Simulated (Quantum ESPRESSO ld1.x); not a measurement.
ld1.x (Quantum ESPRESSO 7.5) input

```
 &input
    atom='Fm',
    iswitch=1,
    rel=2,
    dft='PBESOL',
    config='[Ne] 3s2 3p4 4s0 3d0',
    rel_dist='average',
    verbosity='high',
    lsmall=.true.,
    prefix='ld1',
    max_out_wfc=37,
    file_charge='ld1.rho',
 /
```

Command: `OMP_NUM_THREADS=1 ld1.x < ld1.in > ld1.out`

Output (excerpt):

```
     Program LD1 v.7.5 starts

     --------------------------- All-electron run ----------------------------

     dirac relativistic calculation

     atomic number is100.00
     dft =PBESOL   lsd =0 sic =0 latt =0  beta=0.20 tr2=1.0E-14
     Exchange-correlation= PBESOL
                           (   1   4  10   8   0   0   0)
     mesh =2153 r(mesh) = 100.56757 a.u. xmin = -8.00 dx = 0.00800
     1 Ry =  13.60569312 eV, c = 137.03599908

     n l j   nl                  e(Ry)          e(Ha)          e(eV)
     Spin orbit split results
     1 0 0.5 1S 1( 2.00)  -11082.104146403   -5541.052073201-150779.7081730
     2 0 0.5 2S 1( 2.00)   -2605.522391028   -1302.761195514 -35449.9380774
     2 1 0.5 2P 1( 2.00)   -2544.177993103   -1272.088996551 -34615.3050244
     2 1 1.5 2P 1( 4.00)   -2105.830464701   -1052.915232351 -28651.2830718
     3 0 0.5 3S 1( 2.00)   -1034.528381787    -517.264190894 -14075.4756896
     3 1 0.5 3P 1( 1.33)   -1012.082768055    -506.041384028 -13770.0875572
     3 1 1.5 3P 1( 2.67)    -892.906499401    -446.453249700 -12148.6118184
     4 0 0.5 4S 1( 0.00)    -544.124078100    -272.062039050  -7403.1852275
     3 2 1.5 3D 1( 0.00)    -867.042026882    -433.521013441 -11796.7077425
     3 2 2.5 3D 1( 0.00)    -842.423982911    -421.211991456 -11461.7621909
     Averaged results
     1 0     1S 1( 2.00)  -11082.104146403   -5541.052073201-150779.7081730
     2 0     2S 1( 2.00)   -2605.522391028   -1302.761195514 -35449.9380774
     2 1     2P 1( 6.00)   -2251.946307502   -1125.973153751 -30639.2903893
     3 0     3S 1( 2.00)   -1034.528381787    -517.264190894 -14075.4756896
     3 1     3P 1( 4.00)    -932.631922285    -466.315961143 -12689.1037313
     4 0     4S 1( 0.00)    -544.124078100    -272.062039050  -7403.1852275
     3 2     3D 1( 0.00)    -852.271200500    -426.135600250 -11595.7404116

     final scf error:  6.4E-15 reached in  21 iterations

     Etot =  -50455.910423 Ry,  -25227.955211 Ha, -686487.633455 eV

     Ekin =   69955.096749 Ry,   34977.548375 Ha,  951787.578756 eV
     Encl = -123829.574544 Ry,  -61914.787272 Ha,-1684787.190796 eV
     Eh   =    3924.264224 Ry,    1962.132112 Ha,   53392.334767 eV
     Exc  =    -505.696852 Ry,    -252.848426 Ha,   -6880.356183 eV

     normalization and overlap integrals

     s(1S/1S) =  1.000000  <r> =   0.0120  <r2> =    0.0002  r(max) =   0.0069
     LC norm =  0.84389040 + SC norm =  0.15610960 =  1.00000000
     s(2S/2S) =  1.000000  <r> =   0.0490  <r2> =    0.0029  r(max) =   0.0422
     LC norm =  0.96203024 + SC norm =  0.03796976 =  1.00000000
     s(2P/2P) =  1.000000  <r> =   0.0391  <r2> =    0.0020  r(max) =   0.0302
     LC norm =  0.96206514 + SC norm =  0.03793486 =  1.00000000
     s(2P/2P) =  1.000000  <r> =   0.0502  <r2> =    0.0031  r(max) =   0.0393
     LC norm =  0.96891903 + SC norm =  0.03108097 =  1.00000000
     s(3S/3S) =  1.000000  <r> =   0.1218  <r2> =    0.0171  r(max) =   0.1157
     LC norm =  0.98520421 + SC norm =  0.01479579 =  1.00000000
     s(3P/3P) =  1.000000  <r> =   0.1131  <r2> =    0.0150  r(max) =   0.1068
     LC norm =  0.98532418 + SC norm =  0.01467582 =  1.00000000
     s(3P/3P) =  1.000000  <r> =   0.1299  <r2> =    0.0196  r(max) =   0.1233
     LC norm =  0.98718362 + SC norm =  0.01281638 =  1.00000000
     s(4S/4S) =  1.000000  <r> =   0.2312  <r2> =    0.0605  r(max) =   0.2338
     LC norm =  0.99237837 + SC norm =  0.00762163 =  1.00000000
     s(3D/3D) =  1.000000  <r> =   0.1101  <r2> =    0.0140  r(max) =   0.0939
     LC norm =  0.98748481 + SC norm =  0.01251519 =  1.00000000
     s(3D/3D) =  1.000000  <r> =   0.1150  <r2> =    0.0152  r(max) =   0.0978
     LC norm =  0.98790463 + SC norm =  0.01209537 =  1.00000000

     LC charge = 15.32831133 + SC charge =  0.67168867 = 16.00000000

     ------------------------ End of All-electron run ------------------------
```

Run on one thread of a shared host, so times are rough (Intel(R) Xeon(R) Processor @ 2.60GHz): 0.56 s of CPU time, 0.59 s wall, 21 iterations on 2153 mesh points.
